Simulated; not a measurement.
Problem. Valence configurations of Lr III (all share [Rn]). Calculated with a radial shooting solver on a logarithmic mesh with Libxc functionals: non-relativistic Kohn-Sham, BLYP, spin-polarised, spherical densities, point nucleus; open shells are filled with parallel spins first (spin-orbit coupling, left out, can overturn this in heavy ions); relativity is left out, which matters for an element this heavy. Order these by energy: 5f14 6d1; 5f14 6d0.5 7s0.5; 5f13.5 6d1 7p0.5; 5f14 7p1; 5f14 7s0.5 7p0.5; 5f12.5 6d1 7s1 7p0.5; 5f14 7s1; 5f13 6d1 7p1; 5f13 7s1 7p1; 5f13 6d1 7s1.

Solution. From the lowest, in eV above it: 5f14 6d1 0.000; 5f14 6d0.5 7s0.5 0.792; 5f14 7s1 1.725; 5f14 7s0.5 7p0.5 3.632; 5f14 7p1 5.536; 5f13.5 6d1 7p0.5 13.385; 5f13 6d1 7s1 24.599; 5f13 6d1 7p1 28.649; 5f13 7s1 7p1 32.434; 5f12.5 6d1 7s1 7p0.5 41.585. NIST lists [Rn] 5f14 7s1 as the ground configuration; this level of theory puts 5f14 6d1 lower, by 1.725 eV. The energies are those of spherical high-spin densities, not of single terms. Relativity is left out, which favours d and f over s occupation in heavy atoms.

Run times: 10 timed runs behind this took 0.26 to 0.29 s of wall time each (median 0.28 s), on one thread (processor not recorded).
